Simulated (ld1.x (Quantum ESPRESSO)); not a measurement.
# Ranking TM potentials for radon (Rn)

All share these settings but for the change named:

| Item | Value |
| --- | --- |
| Element | radon (Rn) |
| Generator | ld1.x (Quantum ESPRESSO) 7.5 |
| Type | norm-conserving Troullier–Martins (Kleinman–Bylander form) |
| Functional | PBEsol |
| Relativity | scalar-relativistic |
| Frozen core | [Xe] 4f14 5d10 |
| Valence charge | 8 |
| Reference configuration | 6s2 6p6 |
| Partial waves | 6p (bound): rc 1.85 bohr; 6s (bound): rc 1.65 bohr |
| Local potential | the s channel |
| Core correction | Bessel-smoothed model core, default radius (core density twice the valence density) |

Test errors are all-electron minus pseudo excitation energies from the reference, over 6s2 6p5; 6s2 6p4; 6s2 6p3; 6s2 6p5.5; 6s2 6p2; 6s1 6p6. None of these files shows a bound ghost.

The base gives 195.3 meV.

Of 8 variants that were run, those that failed, showed a ghost or another fault, or gave nearly equal values are left out.

A variant can come out equal or close to the base, since the largest error may sit in a test that the change hardly touches while other tests move.

**Question.** Rank these variants by their largest absolute test error, smallest first.
A. local potential the p channel
B. core correction Bessel-smoothed model core inside 1.78 bohr
C. wave 6p (bound): rc 1.85 bohr becomes 6p (bound): rc 2.76 bohr

**Answer.** A (174.5 meV), B (199.0 meV), C (279.7 meV).

Time and hardware: 4 timed runs behind this took 1.1 s of wall time each, on one thread (processor not recorded).
